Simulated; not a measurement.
Task: All-electron atom: Np68+ in [Ar] 3d7. Method: scalar-relativistic Kohn-Sham, PBEsol, spin-polarised, spherical densities, finite nucleus; open shells are filled with parallel spins first (spin-orbit coupling, left out, can overturn this in heavy ions); Fermi nuclear charge, rms radius 5.7436 fm; computed with a radial shooting solver on a logarithmic mesh with Libxc functionals. Some entries of the table are withheld. Estimate them.

| orbital | occ. | eigenvalue (hartree) | <r^2> (bohr^2) | r(max) (bohr) |
|---|---|---|---|---|
| 1s up | 1 | -4552.661 | 0.0002541 | 0.007974 |
| 1s down | 1 | -4552.648 | 0.0002541 | 0.007974 |
| 2s up | 1 | -997.2124 | 0.003762 | 0.04745 |
| 2s down | 1 | -996.5896 | 0.003759 | 0.04743 |
| 2p up | 3 | -856.6542 | 0.003369 | 0.04061 |
| 2p down | 3 | -856.1147 | 0.003365 | 0.04059 |
| 3s up | 1 | -370.1884 | 0.02276 | 0.1321 |
| 3s down | 1 | -369.4204 | 0.02279 | 0.1322 |
| 3p up | 3 | -330.4405 | 0.02395 | 0.1342 |
| 3p down | 3 | -329.6966 | 0.02400 | 0.1343 |
| 3d up | 5 | -299.6214 | 0.01940 | 0.1086 |
| 3d down | 2 | -298.6950 | 0.01945 | 0.1087 |
| 4s up | 0 | -188.5535 | (1) | 0.2726 |
| 4s down | 0 | -188.2756 | (2) | 0.2729 |
| 4p up | 0 | -173.1426 | 0.09065 | 0.2839 |
| 4p down | 0 | -172.8797 | 0.09087 | 0.2842 |

Result: 
(1) 4s up <r^2> (bohr^2): 0.08378
(2) 4s down <r^2> (bohr^2): 0.08397

Run time: the calculation behind this took 0.13 s of wall time on one thread (processor not recorded).
